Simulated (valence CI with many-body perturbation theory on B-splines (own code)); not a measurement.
Forbidden lines of Fr³⁸⁺

Computed by configuration interaction combined with many-body perturbation theory (CI+MBPT): three valence electrons over a frozen Dirac-Fock core [Kr] 4d10, a basis of 8 s, 8 p, 9 d, 9 f, 6 g, 3 h, 2 i functions for each j, with the one-electron correlation potential Σ1, the two-electron term Σ2, the three-electron term Σ3, Breit, model QED; selected CI, second order for the rest (own B-spline code, finite nucleus).

No measured spectrum was set against this ion. As an estimate, large intervals hold to a few tenths of a per cent, small ones and those within an open d or f shell to about a per cent. Core correlation moves these levels by up to 7400 cm⁻¹, and in measured spectra 5 to 20 % of such shifts remained as error; rates that hang on mixing are uncertain with them. The list stops below the first excitations out of the core. Only levels of the ground parity were solved; by the run's estimate the other parity begins above the list, which can be wrong where configurations are misplaced.

Lines 51 to 100 of 120 in falling wavelength, among levels below 1777300 cm⁻¹, chosen from the decays that carry over 1 % of a level's rate. Wavelengths and rates use the calculated energies. Electric multipoles are in the length gauge, E1 and E2 with the static RPA response of the core. Weak lines are less certain than strong ones. Lines between different terms over intervals too small for the method are left out, as are lines whose strength nearly cancels. Where a level lies close to another of its J and parity, the split of strength between their lines is uncertain.

Levels are named by their leading jj configuration (3d3/2^4 stands for four electrons in 3d with j = 3/2), which in mixed levels can hold well under half, so a name can repeat and another be missing. Letters in brackets count levels of one name in rising energy.

```csv
λ vac (Å),Upper,Lower,Type,A (s⁻¹),Branch %
1248,(4f7/2^3) J=9/2,(4f5/2 4f7/2^2) J=7/2 [a],M1,6.54e+03,36.9
1233,(4f5/2 4f7/2^2) J=5/2 [a],(4f5/2^2 4f7/2) J=7/2 [b],M1,1.17e+03,10.8
1231,(4f5/2^3) J=5/2,(4f5/2^3) J=9/2,E2,1.25e+00,1.7
1205,(4f5/2 4f7/2^2) J=13/2 [b],(4f5/2^2 4f7/2) J=11/2 [b],M1,2.04e+03,33.1
1180,(4f7/2^3) J=9/2,(4f5/2 4f7/2^2) J=9/2 [a],M1,3.79e+03,21.3
1163,(4f5/2 4f7/2^2) J=15/2,(4f5/2^2 4f7/2) J=13/2,M1,5.62e+03,60.5
1146,(4f5/2 4f7/2^2) J=3/2 [b],(4f5/2^2 4f7/2) J=5/2 [b],M1,2.15e+03,10.7
1131,(4f5/2 4f7/2^2) J=9/2 [b],(4f5/2^2 4f7/2) J=7/2 [b],M1,8.41e+03,66.7
1126,(4f5/2 4f7/2^2) J=3/2 [b],(4f5/2^2 4f7/2) J=3/2 [b],M1,5.13e+03,25.6
1125,(4f5/2^2 4f7/2) J=11/2 [b],(4f5/2^2 4f7/2) J=11/2 [a],M1,5.02e+02,26.6
1124,(4f5/2 4f7/2^2) J=3/2 [a],(4f5/2^2 4f7/2) J=3/2 [a],M1,1.20e+04,80.4
1113,(4f5/2 4f7/2^2) J=3/2 [b],(4f5/2^2 4f7/2) J=1/2,M1,8.43e+03,42.1
1105,(4f5/2 4f7/2^2) J=3/2 [a],(4f5/2^2 4f7/2) J=5/2 [a],M1,1.91e+03,12.8
1100,(4f5/2 4f7/2^2) J=11/2 [a],(4f5/2^2 4f7/2) J=13/2,M1,1.10e+03,11.7
1084,(4f5/2 4f7/2^2) J=9/2 [a],(4f5/2^2 4f7/2) J=9/2 [a],M1,9.75e+03,59.0
1078,(4f5/2 4f7/2^2) J=7/2 [b],(4f5/2^2 4f7/2) J=7/2 [b],M1,6.91e+02,12.0
1032,(4f5/2 4f7/2^2) J=7/2 [a],(4f5/2^2 4f7/2) J=9/2 [a],M1,2.00e+02,1.4
1030,(4f5/2^2 4f7/2) J=9/2 [b],(4f5/2^2 4f7/2) J=11/2 [a],M1,2.50e+02,9.4
1009,(4f5/2 4f7/2^2) J=13/2 [a],(4f5/2^2 4f7/2) J=11/2 [a],M1,1.72e+04,91.1
1006,(4f5/2 4f7/2^2) J=5/2 [b],(4f5/2^2 4f7/2) J=5/2 [b],M1,9.67e+03,35.4
1003,(4f5/2^2 4f7/2) J=9/2 [a],(4f5/2^3) J=9/2,M1,8.22e+03,97.8
996.3,(4f5/2^2 4f7/2) J=7/2 [c],(4f5/2 4f7/2^2) J=7/2 [a],M1,5.06e+02,5.6
990.7,(4f5/2 4f7/2^2) J=5/2 [b],(4f5/2^2 4f7/2) J=3/2 [b],M1,4.81e+03,17.6
988.3,(4f5/2 4f7/2^2) J=5/2 [a],(4f5/2^2 4f7/2) J=7/2 [a],M1,3.81e+03,35.2
988.2,(4f5/2 4f7/2^2) J=11/2 [a],(4f5/2^2 4f7/2) J=9/2 [a],M1,5.74e+03,61.2
975.7,(4f5/2 4f7/2^2) J=5/2 [a],(4f5/2^2 4f7/2) J=3/2 [a],M1,3.27e+03,30.2
963.7,(4f7/2^3) J=15/2,(4f5/2 4f7/2^2) J=13/2 [a],M1,1.45e+04,68.9
961.0,(4f5/2 4f7/2^2) J=5/2 [a],(4f5/2^2 4f7/2) J=5/2 [a],M1,1.33e+03,12.3
940.5,(4f5/2 4f7/2^2) J=13/2 [b],(4f5/2^2 4f7/2) J=15/2,M1,1.15e+03,18.6
928.4,(4f5/2^2 4f7/2) J=1/2,(4f5/2^3) J=3/2,M1,6.10e+03,94.0
921.8,(4f5/2 4f7/2^2) J=9/2 [b],(4f5/2^2 4f7/2) J=7/2 [a],M1,3.03e+02,2.4
919.8,(4f5/2^2 4f7/2) J=3/2 [b],(4f5/2^3) J=3/2,M1,2.95e+02,8.2
913.4,(4f7/2^3) J=9/2,(4f5/2^2 4f7/2) J=9/2 [b],M1,2.76e+03,15.6
906.9,(4f5/2^2 4f7/2) J=5/2 [b],(4f5/2^3) J=3/2,M1,3.68e+03,47.8
888.6,(4f5/2 4f7/2^2) J=17/2,(4f5/2^2 4f7/2) J=15/2,M1,4.65e+03,83.4
886.2,(4f5/2 4f7/2^2) J=7/2 [b],(4f5/2^2 4f7/2) J=7/2 [a],M1,1.39e+02,2.4
858.7,(4f5/2 4f7/2^2) J=1/2,(4f5/2^2 4f7/2) J=3/2 [a],M1,1.06e+03,11.8
849.7,(4f7/2^3) J=9/2,(4f5/2^2 4f7/2) J=11/2 [b],M1,2.24e+03,12.7
835.0,(4f5/2^2 4f7/2) J=7/2 [a],(4f5/2^3) J=9/2,M1,1.72e+03,93.9
827.2,(4f5/2 4f7/2^2) J=5/2 [b],(4f5/2^2 4f7/2) J=7/2 [b],M1,5.36e+03,19.6
821.2,(4f5/2 4f7/2^2) J=9/2 [a],(4f5/2^2 4f7/2) J=11/2 [a],M1,2.24e+03,13.6
815.9,(4f5/2 4f7/2^2) J=11/2 [b],(4f5/2^2 4f7/2) J=13/2,M1,7.93e+02,9.4
770.7,(4f5/2^2 4f7/2) J=7/2 [c],(4f5/2^2 4f7/2) J=9/2 [b],M1,2.04e+02,2.2
765.2,(4f5/2 4f7/2^2) J=11/2 [a],(4f5/2^2 4f7/2) J=11/2 [a],M1,2.16e+03,23.0
759.4,(4f5/2 4f7/2^2) J=3/2 [b],(4f5/2^2 4f7/2) J=5/2 [a],M1,3.57e+03,17.8
757.2,(4f5/2 4f7/2^2) J=13/2 [b],(4f5/2^2 4f7/2) J=13/2,M1,2.07e+03,33.5
752.8,(4f5/2 4f7/2^2) J=11/2 [b],(4f5/2^2 4f7/2) J=9/2 [a],M1,6.54e+02,7.7
737.1,(4f5/2^2 4f7/2) J=7/2 [c],(4f5/2^2 4f7/2) J=5/2 [b],M1,4.83e+03,53.0
736.6,(4f5/2 4f7/2^2) J=7/2 [c],(4f5/2^2 4f7/2) J=9/2 [b],M1,6.74e+03,58.7
730.4,(4f7/2^3) J=9/2,(4f5/2^2 4f7/2) J=7/2 [b],M1,6.11e+02,3.4
```

Time and hardware: the calculation behind this needed 1.8 min (wall time) on one thread of Arm Neoverse V1. The host was shared with other jobs.
